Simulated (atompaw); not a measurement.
Logarithmic derivatives: Ti (Z = 22), PAW (atompaw)

```json
{
  "Element": "Ti (Z = 22)",
  "Generator": "atompaw 4.2.0.5",
  "Type": "PAW",
  "Functional": "PBE",
  "Relativity": "non-relativistic",
  "Frozen core": "[Ne] 3s2",
  "Valence charge": "10",
  "Reference configuration": "3p6 3d2 4s2 4p0",
  "Partial waves": "4s (bound): rc 2.60 bohr; 4s channel at 0.4 Ry: rc 2.60 bohr; 3p (bound): rc 1.75 bohr; 4p (bound, empty): rc 2.60 bohr; 3d (bound): rc 2.35 bohr; 3d channel at 0.3 Ry: rc 2.60 bohr",
  "Local potential": "bessel scheme, radius 1.90 bohr",
  "Core correction": "smooth core density matched at 2.10 bohr",
  "Augmentation charge": "sinc compensation charge, radius 2.15 bohr; PAW radius 2.60 bohr; waves and projectors: custom rrkj vanderbiltortho"
}
```

The phase is arctan(r·u′/u) with u = r·R(r), unwrapped; energies in Ry, scanned from -5 to 5 Ry. A pole is an energy at which the radial function vanishes at the test radius. The pseudo phase is shifted by a multiple of π to meet the all-electron one at the reference energy, and phase errors are pseudo minus all-electron; the curves can meet again beyond the range given. Levels narrower than the energy grid can be missing from the lists of poles.

Problem. For each channel, where are the poles, and over which energies does the pseudopotential scatter like the atom?

Solution.

```
channel  radius (bohr)  reference energy (Ry)  poles, all-electron  poles, pseudo  unbroken range about the reference energy with phases within 0.05 rad  phase error 1 Ry above the reference energy (rad)
      s           2.61                  -0.33          -4.51, 2.40     1.76, 2.63                                                            -4.4 to 1.7                                             -0.000
      p           2.61                  -0.11          -2.79, 3.29    -2.79, 3.21                                                        the whole range                                             -0.008
      d           2.61                  -0.32          -0.05, 4.63    -0.05, 4.82                                                        the whole range                                             -0.000
```

Phases in the d channel:

```
E (Ry)  all-electron  pseudo
 -5.00         1.400   1.399
 -4.52         1.391   1.391
 -4.04         1.381   1.380
 -3.56         1.368   1.368
 -3.08         1.352   1.352
 -2.60         1.332   1.332
 -2.12         1.304   1.304
 -1.64         1.262   1.262
 -1.16         1.181   1.180
 -0.68         0.890   0.890
 -0.20        -1.366  -1.366
  0.28        -1.753  -1.753
  0.76        -1.915  -1.915
  1.24        -2.139  -2.140
  1.72        -2.699  -2.699
  2.20        -3.782  -3.778
  2.68        -4.303  -4.298
  3.16        -4.498  -4.492
  3.64        -4.598  -4.590
  4.12        -4.662  -4.652
  4.60        -4.710  -4.696
```

The atompaw run behind this took 0.95 s of wall time on one thread (processor not recorded).
